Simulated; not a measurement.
`[OH][SbH][SiH3]` + `S=[CH][GeH3]` → `[SiH3][C](=S)[GeH3]` + `[OH][SbH2]`  (formal exchange of groups at the Si–Sb bond)

Calculated with an electronic-structure code (gas phase, PBE0-D4/def2-TZVP geometries, no zero-point term in ΔE). CCSD(T)/CBS adds triple-zeta CCSD(T) − MP2 to the extrapolated MP2 energy (def2 sets, frozen cores). def2 core potentials past Kr. For Ge, Sb outer-core shells are correlated without core-valence functions, which leaves a few kJ/mol of doubt a bond. Scalar relativity is left out up to krypton. Each species was taken in one conformer, which may not be the lowest.

```tsv
species	SCS-MP2/def2-TZVPP energy (Eh)
`[OH][SbH][SiH3]`	-606.71286
`S=[CH][GeH3]`	-2513.65990
`[SiH3][C](=S)[GeH3]`	-2803.89792
`[OH][SbH2]`	-316.46522
```

(1) Work out ΔE.

Largest T1 diagnostic among the species: 0.014.

## Answers

(1) ΔE = (-2803.89792) + (-316.46522) − (-606.71286) − (-2513.65990) = 0.00962 Eh = +25.3 kJ/mol. CCSD(T)/CBS gives +31.9 kJ/mol.

The D4 term adds −4.3 kJ/mol with B3LYP and −2.4 kJ/mol with PBE0; it sums over pairs of atoms, weighted by their polarisabilities, and B3LYP, whose exchange is more repulsive, gets the larger term. In def2-TZVPP, CCSD(T) changes the Hartree–Fock value by −6.4 kJ/mol (the triples alone add −1.6 kJ/mol) and MP2 changes it by −7.7 kJ/mol.

B3LYP here is the variant with VWN-RPA as its local correlation; programs differ in this.

Wall times of runs on species here (5 to 10 atoms): PBE0-D4/def2-TZVPP single point (4 runs), 1.1 to 4 s each on 2 to 4 threads; PBE0-D4/def2-TZVP vibrational analysis (3 runs), 27 s to 2.1 min each on 2 threads. The processor was Arm Neoverse V1. The hosts were shared, and the program was a development build.
